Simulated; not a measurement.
Values are calculated unless marked as measured or tabulated.
Task: Species: the plutonium ion Pu16+. Configuration: [Xe] 4f14 5d10. Level of theory: Dirac Kohn-Sham, BLYP, spin-unpolarised, spherical densities, finite nucleus; Fermi nuclear charge, rms radius 5.8948 fm (a radial shooting solver on a logarithmic mesh with Libxc functionals). Some entries of the table are withheld. Estimate them.

| orbital | occ. | eigenvalue (eV) | <r> (bohr) | r(max) (bohr) |
|---|---|---|---|---|
| 1s1/2 | 2 | -122175.7 | 0.01323 | 0.007817 |
| 2s1/2 | 2 | -23245.54 | 0.05470 | 0.04699 |
| 2p1/2 | 2 | -22469.90 | 0.04412 | 0.03331 |
| 2p3/2 | 4 | -18207.93 | 0.05463 | 0.04250 |
| 3s1/2 | 2 | -6127.611 | 0.1425 | 0.1328 |
| 3p1/2 | 2 | -5768.248 | 0.1336 | (1) |
| 3p3/2 | 4 | -4780.530 | 0.1525 | (2) |
| 3d3/2 | 4 | -4205.222 | 0.1313 | 0.1081 |
| 3d5/2 | 6 | -4007.171 | 0.1368 | 0.1129 |
| 4s1/2 | 2 | -1794.857 | 0.3089 | 0.2950 |
| 4p1/2 | 2 | -1630.627 | 0.3066 | 0.2905 |
| 4p3/2 | 4 | -1369.547 | 0.3435 | 0.3255 |
| 4d3/2 | 4 | -1106.522 | 0.3391 | 0.3128 |
| 4d5/2 | 6 | -1058.729 | 0.3499 | 0.3228 |
| 4f5/2 | 6 | -713.0002 | 0.3363 | 0.2728 |
| 4f7/2 | 8 | -700.2525 | 0.3416 | 0.2771 |
| 5s1/2 | 2 | -618.5054 | 0.6322 | 0.6065 |
| 5p1/2 | 2 | -552.5360 | 0.6528 | 0.6214 |
| 5p3/2 | 4 | -486.0957 | 0.7237 | 0.6903 |
| 5d3/2 | 4 | (3) | 0.7836 | 0.7339 |
| 5d5/2 | 6 | (4) | 0.8048 | 0.7546 |

Result: 
(1) 3p1/2 r(max) (bohr): 0.1226
(2) 3p3/2 r(max) (bohr): 0.1409
(3) 5d3/2 eigenvalue (eV): -386.5822
(4) 5d5/2 eigenvalue (eV): -375.8693

Timing: the calculation behind this took 0.16 s of wall time on one thread (processor not recorded).
